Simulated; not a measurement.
Reaction (ligand exchange at the Al–S bond): `CC(C)[S][Al]([CH3])[CH3]` + `OB(O)O` → `[CH3][Al]([CH3])[O]B(O)O` + `CC(C)S`

Isolated molecules relaxed with PBE0-D4/def2-TZVP; ΔE leaves out vibrations. CBS: MP2 limit from def2 TZ/QZ plus the TZ coupled-cluster correction, frozen cores. This one scheme is used for every species. DFT in def2-TZVPP. B3LYP here is the variant with VWN-RPA as its local correlation; programs differ in this. One conformer a species, not always the lowest.

CCSD(T)/CBS gives -7.7 kcal/mol.

Question: Another level gave -8.3 kcal/mol. Which?
A. B3LYP/def2-TZVPP
B. PBE0/def2-TZVPP
C. PBE0-D4/def2-TZVPP
D. ωB97M-V/def2-TZVPP

Answer: D. ωB97M-V -8.3, PBE0-D4 -5.9, B3LYP -10.3, PBE0 -6.8 kcal/mol.

Largest T1 diagnostic among the species: 0.012.

The D4 term adds +1.6 kcal/mol with B3LYP and +1.0 kcal/mol with PBE0; it sums over pairs of atoms, weighted by their polarisabilities, and B3LYP, whose exchange is more repulsive, gets the larger term. In def2-TZVPP, CCSD(T) changes the Hartree–Fock value by +3.5 kcal/mol (the triples alone add +0.9 kcal/mol) and MP2 changes it by +4.4 kcal/mol.

CCSD(T)/CBS has its own doubt, a few kJ/mol and more with outer-core shells, so smaller differences from it don't rank the levels.

Wall-clock times of runs on species here (7 to 20 atoms): PBE0-D4/def2-TZVPP single point (4 runs), 1.3 to 2.2 s each on 2 to 4 threads, plus one NVIDIA H100 GPU for 2 of the runs; PBE0-D4/def2-TZVP vibrational analysis, 93 s on 4 threads. The processor was AMD EPYC 7R13 (where recorded). Some hosts and some GPUs were shared with other jobs. The program was a development build.
